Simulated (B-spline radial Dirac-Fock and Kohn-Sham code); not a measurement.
# Photoelectron lines of Pa⁵⁺ at 2000 eV

System: the Pa⁵⁺ ion, [Xe] 4f14 5d10 6s2 6p6.

Calculated with a radial atomic solver, using independent-particle photoionisation in a Dirac-Hartree-Slater potential with a Latter tail, all multipoles, thresholds from Dirac-Fock ΔSCF. The asymmetry parameter β is from the dipole term alone. Kinetic energies are from the vacuum level.

The last column is dσ/dΩ = σ/(4π) · [1 − (β/2) P₂(cos θ)] at θ = 90° from the beam of unpolarised light.

| subshell | electrons | binding (eV) | kinetic (eV) | σ (kb) | β | dσ/dΩ (kb/sr) |
| --- | --- | --- | --- | --- | --- | --- |
| 4s | 2 | 1456.9 | 543.1 | 19.8 | 1.62 | 2.22 |
| 4p1/2 | 2 | 1294.2 | 705.8 | 20.6 | 1.16 | 2.12 |
| 4p3/2 | 4 | 1077.1 | 922.9 | 72.1 | 1.21 | 7.47 |
| 4d3/2 | 4 | 816.6 | 1183.4 | 99.9 | 0.99 | 9.92 |
| 4d5/2 | 6 | 776.5 | 1223.5 | 146 | 1.19 | 15.0 |
| 4f5/2 | 6 | 432.4 | 1567.6 | 116 | 1.03 | 11.6 |
| 4f7/2 | 8 | 422.5 | 1577.5 | 146 | 1.04 | 14.7 |
| 5s | 2 | 376.7 | 1623.3 | 6.37 | 1.72 | 0.725 |
| 5p1/2 | 2 | 311.8 | 1688.2 | 6.44 | 1.56 | 0.712 |
| 5p3/2 | 4 | 261.4 | 1738.6 | 18.6 | 1.48 | 2.03 |
| 5d3/2 | 4 | 162.3 | 1837.7 | 19.2 | 1.25 | 2.00 |
| 5d5/2 | 6 | 154.7 | 1845.3 | 27.5 | 1.37 | 2.93 |
| 6s | 2 | 105.2 | 1894.8 | 1.51 | 1.73 | 0.172 |
| 6p1/2 | 2 | 82.85 | 1917.1 | 1.41 | 1.61 | 0.158 |
| 6p3/2 | 4 | 72.53 | 1927.5 | 3.91 | 1.52 | 0.430 |

Branching ratios of the spin-orbit partners (statistical value in brackets): 4p 3.49 (2.00), 4d 1.46 (1.50), 4f 1.26 (1.33), 5p 2.89 (2.00), 5d 1.43 (1.50), 6p 2.77 (2.00).
